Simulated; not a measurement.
Th LXXXVIII, 3 electrons, occupied as [He] 2s1 (the NIST ground configuration). Calculated with a radial shooting solver on a logarithmic mesh with Libxc functionals: Dirac Kohn-Sham, PBEsol, spin-unpolarised, spherical densities, finite nucleus; Fermi nuclear charge, rms radius 5.7848 fm.

Normalised radial functions P(r) = r R(r) (large component), r in bohr:

r,1s1/2,2s1/2
0.001063,2.8073,1.1733
0.001406,3.3657,1.3967
0.00186,3.9942,1.6408
0.002461,4.6772,1.8931
0.003256,5.3819,2.1305
0.004309,6.0515,2.3144
0.005701,6.6002,2.3866
0.007543,6.9147,2.2682
0.009981,6.8691,1.8658
0.01321,6.3606,1.0952
0.01733,5.4014,-0.0338
0.02293,4.0469,-1.4959
0.03035,2.5806,-2.9856
0.04015,1.3298,-4.0521
0.05312,0.5169,-4.2470
0.07029,0.1384,-3.4496
0.093,0.0226,-2.0853
0.1231,0.0019,-0.8732
0.1628,0.0001,-0.2281

1s1/2: eigenvalue -122295 eV, 0 radial nodes, <r> = 0.0140 bohr, 90 % of the charge inside 0.0259 bohr. 2s1/2: eigenvalue -30985 eV, 1 radial node at r = 0.0172 bohr, <r> = 0.0561 bohr, 90 % of the charge inside 0.0883 bohr.

Cost: the calculation behind this took 0.01 s (wall time) on one thread (processor not recorded).
